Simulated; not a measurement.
Consider the ligand exchange at a B–C bond: `BC(C)(C)Cl` + `CB[SiH2]S` → `BS[SiH2]BC` + `CC(C)Cl`.

Program: an electronic-structure code. Geometries: PBE0-D4/def2-TZVP. ΔE: electronic, gas phase. CBS: MP2 limit from def2 TZ/QZ plus the TZ coupled-cluster correction, frozen cores. DFT in def2-TZVPP. B3LYP here is the variant with VWN-RPA as its local correlation; programs differ in this. One conformer a species, not always the lowest. Close contacts that the SMILES don't draw, and that count in the energies: Cl···B 2.09 Å in `BC(C)(C)Cl`.

`BC(C)(C)Cl`:

Z-matrix (Å, degrees):
```
B
Cl 1 2.092
C 1 1.561 2 60.9
H 1 1.195 2 107.5 3 -113.9
H 1 1.195 2 107.5 3 113.9
C 3 1.500 1 120.5 2 102.3
C 3 1.500 1 120.5 2 -102.3
H 6 1.089 3 111.7 1 -28.9
H 6 1.095 3 107.5 1 89.3
H 6 1.093 3 112.3 1 -152.3
H 7 1.089 3 111.7 1 28.9
H 7 1.095 3 107.5 1 -89.3
H 7 1.093 3 112.3 1 152.3
```

`CB[SiH2]S`:

Cartesian coordinates in Å:
```
C 1.429 0.579 -0.939
B 0.097 -0.203 -1.038
Si -1.165 -0.496 0.506
S -0.370 0.495 2.238
H 1.760 1.037 -1.874
H 2.166 -0.216 -0.723
H 1.508 1.292 -0.117
H -0.196 -0.733 -2.076
H -1.344 -1.952 0.781
H -2.516 0.045 0.175
H -1.370 0.152 3.066
```

`BS[SiH2]BC`:

Z-matrix (Å, degrees):
```
Si
S 1 2.180
B 1 2.008 2 100.3
H 1 1.487 2 105.5 3 120.2
H 1 1.487 2 108.4 3 -123.4
B 2 1.772 1 101.0 3 73.7
C 3 1.549 1 124.1 2 -98.7
H 3 1.200 1 116.4 2 79.1
H 6 1.193 2 116.7 1 -179.2
H 6 1.194 2 121.7 1 1.2
H 7 1.091 3 116.3 1 15.9
H 7 1.092 3 114.5 1 146.4
H 7 1.105 3 102.9 1 -99.8
```

`CC(C)Cl`:

Cartesian coordinates in Å:
```
C 0.777 0.104 1.026
C -0.084 0.540 -0.136
C -0.572 -0.611 -0.983
Cl -1.503 1.461 0.489
H 1.103 0.958 1.620
H 0.227 -0.580 1.676
H 1.663 -0.416 0.650
H 0.453 1.262 -0.754
H 0.286 -1.146 -1.402
H -1.154 -1.312 -0.381
H -1.196 -0.261 -1.806
```

```csv
level,ΔE (kcal/mol)
PBE-D4,-16.9
PBE0-D4,-17.6
ωB97X-V,-18.2
PBE,-17.2
PBE0,-17.7
B3LYP,-19.1
CCSD/def2-TZVPP,-18.9
SCS-MP2/def2-QZVPP,-19.4
```

(1) What does CCSD(T)/CBS give? (Estimate.)

Largest T1 diagnostic among the species: 0.014.

Answers

(1) The program gave: -18.6 kcal/mol. The listed levels differ from it by 1.7, 1.0, 0.4, 1.4, 0.9, -0.5, -0.3, -0.8 kcal/mol.

In def2-TZVPP, CCSD(T) changes the Hartree–Fock value by +3.7 kcal/mol (the triples alone add +0.5 kcal/mol) and MP2 changes it by +3.7 kcal/mol.

CCSD(T)/CBS has its own doubt, a few kJ/mol and more with outer-core shells, so smaller differences from it don't rank the levels.

Wall-clock times of runs on species here (11 to 13 atoms): PBE-D4/def2-TZVPP single point (4 runs), 2.9 to 5.5 s each on 2 to 4 threads; PBE0-D4/def2-TZVPP single point (4 runs), 3.3 to 6.5 s each on 2 to 4 threads; wB97X-V/def2-TZVPP single point (4 runs), 9 to 17 s each on 2 to 4 threads; PBE0-D4/def2-TZVP relaxation (4 runs), 25 s to 2 min each on 2 to 4 threads; PBE0-D4/def2-TZVP vibrational analysis (2 runs), 2.7 to 3.4 min each on 2 threads; CCSD(T)/def2-TZVPP single point (4 runs), 3.4 to 6.8 min each on 2 to 4 threads. They ran on various Arm Neoverse processors. The hosts were shared, and the program was a development build.
